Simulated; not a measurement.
Th66+, 24 electrons, occupied as [Ar] 3d6.

Method: scalar-relativistic Kohn-Sham, r2SCAN, spin-polarised, spherical densities, finite nucleus; open shells are filled with parallel spins first (spin-orbit coupling, left out, can overturn this in heavy ions); meta-GGA in the generalised Kohn-Sham scheme; Fermi nuclear charge, rms radius 5.7848 fm; computed with a radial shooting solver on a logarithmic mesh with Libxc functionals.

Energy parts (eV):
| part | energy |
|---|---|
| total | -599206.15 |
| kinetic | 714589.08 |
| electron-nucleus | -1382826.01 |
| Hartree | 76539.42 |
| exchange-correlation | -7508.63 |

Orbitals (lengths in bohr, moments of r in powers of bohr; r(max) is where P^2 peaks; r(90%) holds 90 % of the orbital's charge):
\begin{tabular}{lrrrrrr}
orbital & occ. & eigenvalue (eV) & <1/r> & <r> & r(90%) & r(max) \\ \hline
1s up & 1 & -114794.7 & 117.9 & 0.01410 & 0.0261 & 0.008451 \\
1s down & 1 & -114794.7 & 117.9 & 0.01410 & 0.0261 & 0.008451 \\
2s up & 1 & -25097.65 & 27.92 & 0.05898 & 0.0920 & 0.04985 \\
2s down & 1 & -25065.96 & 27.95 & 0.05893 & 0.0919 & 0.04982 \\
2p up & 3 & -21780.71 & 23.58 & 0.05457 & 0.0891 & 0.04231 \\
2p down & 3 & -21754.24 & 23.61 & 0.05450 & 0.0890 & 0.04228 \\
3s up & 1 & -9385.732 & 10.73 & 0.1473 & 0.215 & 0.1382 \\
3s down & 1 & -9350.343 & 10.70 & 0.1476 & 0.216 & 0.1383 \\
3p up & 3 & -8436.610 & 9.515 & 0.1492 & 0.222 & 0.1394 \\
3p down & 3 & -8401.363 & 9.483 & 0.1495 & 0.222 & 0.1395 \\
3d up & 5 & -7673.010 & 8.845 & 0.1339 & 0.205 & 0.1126 \\
3d down & 1 & -7626.862 & 8.826 & 0.1343 & 0.206 & 0.1128 \\
4s up & 0 & -4768.011 & 5.443 & 0.2839 & 0.401 & 0.2838 \\
4s down & 0 & -4749.640 & 5.428 & 0.2846 & 0.402 & 0.2845 \\
4p up & 0 & -4398.755 & 4.963 & 0.2931 & 0.418 & 0.2942 \\
4p down & 0 & -4380.645 & 4.949 & 0.2939 & 0.419 & 0.2949 \\
\end{tabular}

The highest occupied level is 3d down at -7626.9 eV. For comparison, the ionisation energy in NIST's Atomic Spectra Database is 7650 eV (theoretical). In exact Kohn-Sham theory the highest level is minus the ionisation energy, but local and semilocal functionals leave it too shallow, through self-interaction and a potential that decays too fast; potentials with the right tail come closer. Spin moment in Bohr magnetons: 4. The electron density at the nucleus is 5.689e+06 e/bohr^3 (large components only).

The calculation behind this needed 0.08 s on one thread (processor not recorded).
